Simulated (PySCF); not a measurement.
Isomers of C2H10O2Si2, one GFN2-xTB conformer each. Single-point energies are computed at PBE0/pcSseg-1 (PySCF, gas phase, no added dispersion term), electronic only.

```
             SMILES  GFN2-xTB relative energy (kJ/mol)
 COC[Si@H](O)[SiH3]                              359.6
   CO[SiH2][SiH2]OC                              192.3
CO[Si@@H](O)[SiH2]C                              211.6
 C[SiH2]O[Si@H](C)O                               19.4
 CO[Si@H](C)O[SiH3]                               15.5
   C[SiH2]OCO[SiH3]                              130.3
   CO[SiH2]O[SiH2]C                                8.7
   O[SiH2]OCC[SiH3]                              145.4
CC[Si@@H](O)O[SiH3]                                0.0
 CC(O[SiH3])O[SiH3]                               80.8
```

Conformers: `[CH3:1][O:2][CH2:3][Si@H:4]([OH:5])[SiH3:6]` with C1–O2–C3–Si4 179°, O2–C3–Si4–O5 53°, C3–Si4–O5–H -34°; `[CH3:1][O:2][SiH2:3][SiH2:4][O:5][CH3:6]` with C1–O2–Si3–Si4 -56°, O2–Si3–Si4–O5 -174°, Si3–Si4–O5–C6 -178°; `[CH3:1][O:2][Si@@H:3]([OH:4])[SiH2:5][CH3:6]` with C1–O2–Si3–O4 52°, O2–Si3–O4–H 65°, O2–Si3–Si5–C6 -172°; `[CH3:1][SiH2:2][O:3][Si@H:4]([CH3:5])[OH:6]` with C1–Si2–O3–Si4 168°, Si2–O3–Si4–C5 -14°, O3–Si4–O6–H -42°; `[CH3:1][O:2][Si@H:3]([CH3:4])[O:5][SiH3:6]` with C1–O2–Si3–C4 167°, O2–Si3–O5–Si6 65°; `[CH3:1][SiH2:2][O:3][CH2:4][O:5][SiH3:6]` with C1–Si2–O3–C4 62°, Si2–O3–C4–O5 -68°, O3–C4–O5–Si6 -63°; `[CH3:1][O:2][SiH2:3][O:4][SiH2:5][CH3:6]` with C1–O2–Si3–O4 179°, O2–Si3–O4–Si5 3°, Si3–O4–Si5–C6 54°; `[OH:1][SiH2:2][O:3][CH2:4][CH2:5][SiH3:6]` with H–O1–Si2–O3 -23°, O1–Si2–O3–C4 175°, Si2–O3–C4–C5 62°, O3–C4–C5–Si6 176°; `[CH3:1][CH2:2][Si@@H:3]([OH:4])[O:5][SiH3:6]` with C1–C2–Si3–O4 64°, C2–Si3–O4–H 162°, C2–Si3–O5–Si6 58°; `[CH3:1][CH:2]([O:3][SiH3:4])[O:5][SiH3:6]` with C1–C2–O3–Si4 -62°, C1–C2–O5–Si6 -175°.

**Question.** What does PBE0/pcSseg-1 give for the same structures?

**Answer.** 
```json
{"SMILES": "C[SiH2]O[Si@H](C)O", "PBE0/pcSseg-1 E (Eh)": "-811.26075", "PBE0/pcSseg-1 (kJ/mol)": "0.0", "GFN2-xTB (kJ/mol)": "19.4", "point group": "C1"}
{"SMILES": "CC[Si@@H](O)O[SiH3]", "PBE0/pcSseg-1 E (Eh)": "-811.23756", "PBE0/pcSseg-1 (kJ/mol)": "60.9", "GFN2-xTB (kJ/mol)": "0.0", "point group": "C1"}
{"SMILES": "CO[Si@H](C)O[SiH3]", "PBE0/pcSseg-1 E (Eh)": "-811.22364", "PBE0/pcSseg-1 (kJ/mol)": "97.4", "GFN2-xTB (kJ/mol)": "15.5", "point group": "C1"}
{"SMILES": "CO[SiH2]O[SiH2]C", "PBE0/pcSseg-1 E (Eh)": "-811.22123", "PBE0/pcSseg-1 (kJ/mol)": "103.8", "GFN2-xTB (kJ/mol)": "8.7", "point group": "C1"}
{"SMILES": "CO[Si@@H](O)[SiH2]C", "PBE0/pcSseg-1 E (Eh)": "-811.18314", "PBE0/pcSseg-1 (kJ/mol)": "203.8", "GFN2-xTB (kJ/mol)": "211.6", "point group": "C1"}
{"SMILES": "O[SiH2]OCC[SiH3]", "PBE0/pcSseg-1 E (Eh)": "-811.17026", "PBE0/pcSseg-1 (kJ/mol)": "237.6", "GFN2-xTB (kJ/mol)": "145.4", "point group": "C1"}
{"SMILES": "C[SiH2]OCO[SiH3]", "PBE0/pcSseg-1 E (Eh)": "-811.16075", "PBE0/pcSseg-1 (kJ/mol)": "262.6", "GFN2-xTB (kJ/mol)": "130.3", "point group": "C1"}
{"SMILES": "CC(O[SiH3])O[SiH3]", "PBE0/pcSseg-1 E (Eh)": "-811.15045", "PBE0/pcSseg-1 (kJ/mol)": "289.6", "GFN2-xTB (kJ/mol)": "80.8", "point group": "C1"}
{"SMILES": "CO[SiH2][SiH2]OC", "PBE0/pcSseg-1 E (Eh)": "-811.13582", "PBE0/pcSseg-1 (kJ/mol)": "328.0", "GFN2-xTB (kJ/mol)": "192.3", "point group": "C1"}
{"SMILES": "COC[Si@H](O)[SiH3]", "PBE0/pcSseg-1 E (Eh)": "-811.12102", "PBE0/pcSseg-1 (kJ/mol)": "366.9", "GFN2-xTB (kJ/mol)": "359.6", "point group": "C1"}
```

GFN2-xTB puts CC[Si@@H](O)O[SiH3] lowest instead; measured from each level's own lowest isomer, the values differ by up to 208.8 kJ/mol (CC(O[SiH3])O[SiH3]: 80.8 against 289.6). As drawn, the highest has an Si–Si bond, which the lowest lacks. Neighbours about 10 kJ/mol apart or less (CO[Si@H](C)O[SiH3] and CO[SiH2]O[SiH2]C) can change places with a better method, another conformer or zero-point energy.

**Question.** Which frontier levels, dipoles and rotational constants go with these structures?

**Answer.** 
```
             SMILES  HOMO (eV, PBE0/pcSseg-1)  LUMO (eV)  dipole (D)       A, B, C (MHz)
 C[SiH2]O[Si@H](C)O                     -8.16       0.90        1.17   4311, 1156, 984.2
CC[Si@@H](O)O[SiH3]                     -7.95       0.40        0.84   4180, 1156, 964.6
 CO[Si@H](C)O[SiH3]                     -8.03       0.38        0.72    2798, 1591, 1137
   CO[SiH2]O[SiH2]C                     -8.04       0.84        1.72    4044, 1200, 1011
CO[Si@@H](O)[SiH2]C                     -7.74       0.05        1.27    4198, 1231, 1021
   O[SiH2]OCC[SiH3]                     -8.10       0.55        1.61  9687, 743.3, 721.2
   C[SiH2]OCO[SiH3]                     -8.27       0.41        0.48    3632, 1425, 1154
 CC(O[SiH3])O[SiH3]                     -8.20       0.28        0.32    3084, 1605, 1182
   CO[SiH2][SiH2]OC                     -7.57      -0.67        1.89  6479, 967.1, 877.2
 COC[Si@H](O)[SiH3]                     -7.69      -0.07        2.57    2970, 1329, 1083
```

Timing: 10 timed runs behind this (PBE0/pcSseg-1 NMR shielding; inputs of 16 atoms) needed 23 to 47 s of wall time each (median 25 s), on one thread of various Arm Neoverse and Intel Xeon processors. The hosts were shared with other jobs, which can slow a run.
